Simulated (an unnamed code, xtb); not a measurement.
PBE against B3LYP (VWN5) for SiBr2, multiplicity 1. Each level is taken at its own relaxed geometries (xtb for GFN2-xTB; the unnamed code for the rest; where no basis is named, def2-TZVP; DFT functionals carry a dispersion term only where D3 is named).

The structure compared is the lowest at B3LYP (VWN5) among those that both levels reach and that pass the checks made (modes over 15 cm⁻¹, clear bonding, no singlet with degenerate open orbitals and, where defined, T1 under 0.022 for singlets or 0.03 for open shells and <S²> within 0.1 of the pure value). Its geometry at PBE:

```xyz
3

Si     0.0309     0.0158     0.9465
Br     0.9734    -1.4803    -0.4810
Br    -1.0043     1.4644    -0.4656
```
Charge 0, spin multiplicity 1.

```tsv
quantity	GFN2-xTB	PBE	B3LYP (VWN5)
mean Br–Si bond (Å)	2.260	2.272	___
highest mode (cm⁻¹)	364	389	___
harmonic zero-point energy (kcal/mol)	1.20	1.27	___
```

Estimate the withheld B3LYP (VWN5) values from the levels shown.


- mean Br–Si bond (Å), B3LYP (VWN5): 2.272
- highest mode (cm⁻¹), B3LYP (VWN5): 388
- harmonic zero-point energy (kcal/mol), B3LYP (VWN5): 1.28

PBE − B3LYP (VWN5): mean Br–Si bond (Å) 0.000; highest mode (cm⁻¹) +1; harmonic zero-point energy (kcal/mol) 0.00.

The ab initio and DFT runs are restricted. Only some starts were tried; other isomers or loose complexes may lie lower. Modes are matched by rank, not by symmetry. 

B3LYP (VWN5) is itself an approximate functional, so these are differences between two approximations. Differences are taken before rounding.
Bonds are judged by distance (1.2 times the sum of covalent radii, 1.32 for bridging hydrogen, 1.5 where pieces are held stiffly; atoms across a flat four-ring of two O, N, S or halogen bridges, and doubly bridged s-block atoms, are not joined).
